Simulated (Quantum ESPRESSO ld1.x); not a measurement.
Task: Coherent X-ray form factor from a spherical all-electron density. All-electron calculation, scalar-relativistic Kohn-Sham, LDA (Slater exchange, VWN5 correlation), spin-polarised, spherical densities, point nucleus. Program: ld1.x of Quantum ESPRESSO 7.5.

sin(theta)/lambda (1/angstrom)  f0 (electrons)
0.05                                    98.498
0.1                                     94.848
0.15                                    90.319
0.2                                     85.503
0.25                                    80.642
0.3                                     75.926
0.4                                     67.429
0.5                                     60.401
0.6                                     54.633
0.8                                     45.734
1                                       39.161
1.25                                    32.909
1.5                                     27.882
2                                       20.254

The species is in the configuration that NIST lists as its ground one. Which atom or ion scatters so?

Result: Neutral fermium, [Rn] 5f12 7s2. Extrapolating in s^2 from the first two rows gives f0(0) = 99.7, near the electron count 100; among species with that count, the fall with angle is slower the higher Z, and the table is that of Z = 100; from so few rows the species is fixed only to a neighbour or two.

The run behind this took 0.99 s of wall time on one thread of Intel Xeon at 2.6 GHz. The host was shared with other jobs.
